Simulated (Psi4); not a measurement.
Nuclear repulsion and electron count by hand

System: CH$_{2}$N, charge +1, singlet, at a GFN2-xTB geometry. Level: PBE0/def2-SVP in Psi4. Sums are taken with unrounded values, so a last digit can differ.

Coordinates (Å):

```
atom        x        y         z
----  -------  -------  --------
C1    0.00000  0.00000  -0.60034
N2    0.00000  0.00000   0.53267
H3    0.00000  0.00000  -1.67489
H4    0.00000  0.00000   1.54823
```

Problem. Work out the nuclear repulsion energy and the numbers of alpha and beta electrons.

Solution. In atomic units each pair adds Z_i Z_j / r_ij, with r in bohr (1 bohr = 0.529177 Å).
| pair | r (Å) | r (bohr) | Z_i Z_j | term (Eh) |
|---|---|---|---|---|
| C1-N2 | 1.1330 | 2.1411 | 42 | 19.6163 |
| C1-H3 | 1.0746 | 2.0306 | 6 | 2.9548 |
| C1-H4 | 2.1486 | 4.0602 | 6 | 1.4778 |
| N2-H3 | 2.2076 | 4.1717 | 7 | 1.6780 |
| N2-H4 | 1.0156 | 1.9191 | 7 | 3.6475 |
| H3-H4 | 3.2231 | 6.0908 | 1 | 0.1642 |
The sum is 29.5385 Eh; Psi4 gives 29.5385 Eh. The atomic numbers add up to 15, so at charge +1 there are 14 electrons; multiplicity 1 means 0 unpaired, so 7 alpha and 7 beta.
